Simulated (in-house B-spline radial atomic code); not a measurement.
Ionisation energies with and without relativity, with size and susceptibility from the Dirac run. Dirac energy differences include first-order Breit, QED and recoil terms. NIST's values go from ground level to ground level; the uncertainty of those that are theory runs from under 0.1 % in few-electron ions to several per cent in heavy many-electron ones. Computed with an all-electron radial atomic-structure program (B-spline basis): non-relativistic Hartree-Fock and Dirac-Hartree-Fock, averages of the configuration (point nuclei without relativity, finite nuclei with it).

For ions that NIST doesn't list, the configuration is carried over from the isoelectronic series.

```
ion           configuration     configuration after  ionisation non-relativistic (eV)  ionisation Dirac Breit and QED (eV)  tabulated value (eV)  tabulated kind  radius at density 0.001 (bohr)  diamagnetic susceptibility (10⁻⁶ cm³/mol)
  N            [He] 2s2 2p3            [He] 2s2 2p2                            12.210                               12.203              14.53413        measured                           3.403                                    -9.9121
  O            [He] 2s2 2p4            [He] 2s2 2p3                            14.581                               14.570              13.61806        measured                           3.205                                    -8.9188
 Al            [Ne] 3s2 3p1                [Ne] 3s2                             5.498                                5.489              5.985769        measured                           4.599                                    -26.474
 Cl            [Ne] 3s2 3p5            [Ne] 3s2 3p4                            12.670                               12.651              12.96763        measured                           3.888                                     -21.84
 Ti            [Ar] 3d2 4s2            [Ar] 3d2 4s1                             5.795                                5.836               6.82812        measured                           4.924                                    -39.413
 Cr            [Ar] 3d5 4s1                [Ar] 3d5                             5.552                                5.630               6.76651        measured                           4.451                                    -31.336
 Fe            [Ar] 3d6 4s2            [Ar] 3d6 4s1                                 ?                                    ?                     ?        measured                               ?                                          ?
 Cu           [Ar] 3d10 4s1               [Ar] 3d10                             6.408                                6.560               7.72638        measured                           4.113                                    -25.148
 Re       [Xe] 4f14 5d5 6s2       [Xe] 4f14 5d5 6s1                                 ?                                    ?                     ?        measured                               ?                                          ?
 Np        [Rn] 5f4 6d1 7s2        [Rn] 5f4 6d1 7s1                                 ?                                    ?                     ?        measured                               ?                                          ?
 Sg       [Rn] 5f14 6d4 7s2       [Rn] 5f14 6d3 7s2                             9.737                                6.300                   7.8  semi-empirical                           4.852                                    -68.612
 Rg      [Rn] 5f14 6d10 7s1       [Rn] 5f14 6d9 7s1                            12.372                                9.283                     -               -                            4.34                                    -61.602
 Lv  [Rn] 5f14 6d10 7s2 7p4  [Rn] 5f14 6d10 7s2 7p3                             7.979                                8.760                     -               -                            4.94                                    -77.562
 Og  [Rn] 5f14 6d10 7s2 7p6  [Rn] 5f14 6d10 7s2 7p5                            10.155                               11.470                     -               -                           4.864                                    -78.268
```

**Question.** Fill in the row of Fe.

**Answer.** ionisation non-relativistic (eV): 6.791; ionisation Dirac Breit and QED (eV): 6.878; tabulated value (eV): 7.902468; radius at density 0.001 (bohr): 4.573; diamagnetic susceptibility (10⁻⁶ cm³/mol): -32.173.

**Question.** Fill in the row of Re.

**Answer.** ionisation non-relativistic (eV): 6.128; ionisation Dirac Breit and QED (eV): 7.201; tabulated value (eV): 7.83352; radius at density 0.001 (bohr): 4.768; diamagnetic susceptibility (10⁻⁶ cm³/mol): -55.172.

**Question.** Fill in the row of Np.

**Answer.** ionisation non-relativistic (eV): 4.411; ionisation Dirac Breit and QED (eV): 5.326; tabulated value (eV): 6.26554; radius at density 0.001 (bohr): 5.422; diamagnetic susceptibility (10⁻⁶ cm³/mol): -84.829.

Run times: 56 timed runs behind this took 0.03 to 3.8 s of wall time each (median 0.54 s), on one thread (processor not recorded).
